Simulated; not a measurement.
Task: Isoelectronic series with 49 electrons, all held in the configuration [Kr] 4d10 5s2 5p1, which need not be the ground one along the series. Calculated with a radial shooting solver on a logarithmic mesh with Libxc functionals: scalar-relativistic Kohn-Sham, SCAN, spin-polarised, spherical densities, finite nucleus; open shells are filled with parallel spins first (spin-orbit coupling, left out, can overturn this in heavy ions); meta-GGA in the generalised Kohn-Sham scheme; Fermi nuclear charge, rms radius of each element as measured or else 0.836 A^(1/3) + 0.57 fm. Total energies (hartree) and orbital eigenvalues (hartree):

ion,E (hartree),5p up,5s down
Ce9+,-8841.5591,-4.82463,-5.57266
Gd15+,-11199.1110,-10.13668,-11.32471
Ho18+,-12497.9618,-13.39286,-14.83761
Ta24+,-15345.4506,-21.09375,-23.15083
Os27+,-16898.6677,-25.53878,-27.96243
At36+,-22109.4730,-41.27832,-45.14116
Ra39+,-24040.8779,-47.33668,-51.82226
Pa42+,-26076.9065,-53.80752,-59.00854
Pu45+,-28220.7515,-60.69571,-66.71651
Bk48+,-30480.2091,-68.00617,-74.97305
Fm51+,-32859.0881,-75.74492,-83.79850
Lr54+,-35365.2444,-83.91824,-93.22301
Sg57+,-38007.3041,-92.53295,-103.2809
Mt60+,-40793.5376,-101.5959,-114.0081

Estimate the row of Au30+.

Result: E (hartree) -18541.7242; 5p up -30.38296; 5s down -33.22542.

Run times: 15 timed runs behind this took 0.29 to 3 s of wall time each (median 0.34 s), on one thread (processor not recorded).
